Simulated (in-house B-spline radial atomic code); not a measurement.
Ionising Db VI (Db5+) with different functionals

Computed with a B-spline radial code for spherical atoms: four-component Dirac-Coulomb Hamiltonian, Fermi nucleus of rms radius 5.95995 fm, spin-restricted, spherical fractional occupations for the functionals. The ionisation energy is the difference of two self-consistent energies, [Rn] 5f14 → [Rn] 5f13, without Breit or QED terms; ε is the level of the shell that loses the electron (mean over j). The electron is taken from both j subshells in proportion to 2j + 1, so the result is a j average, not the step between ground levels.

Hybrids are left out here: with spherical fractional occupations of an open shell their exact exchange keeps a self-interaction that integer-occupation calculations don't have.

```
           method  rung  ΔSCF (eV)  -ε(5f) (eV)
         LDA VWN5   LDA      86.54        76.40
 relativistic LDA   LDA      86.79        76.64
         LDA PW92   LDA      86.54        76.39
LDA exchange-only   LDA      84.55        74.43
              PBE   GGA      86.27        76.12
           PBEsol   GGA      86.30        76.15
             BLYP   GGA      85.98        75.84
             RPBE   GGA          ?            ?
             PW91   GGA      86.35        76.20
             BP86   GGA      86.35        76.20
             AM05   GGA      86.33        76.18
             OLYP   GGA          ?            ?
```

(1) What does RPBE give?

(2) What does OLYP give?

(3) How do they compare with the NIST value?

Results:

(1) ΔSCF 86.22 eV, and -ε(5f) = 76.06 eV.

(2) ΔSCF 86.89 eV, and -ε(5f) = 76.69 eV.

(3) NIST lists 86 eV ± 2 (tabulated theory, ground level to ground level). Errors run from -1.45 to +0.89 eV; all lie within about twice that uncertainty, so the table can't rank the methods.

Time and hardware: 12 timed runs behind this needed 2.4 to 2.8 s of wall time each (median 2.5 s), on one thread (processor not recorded).
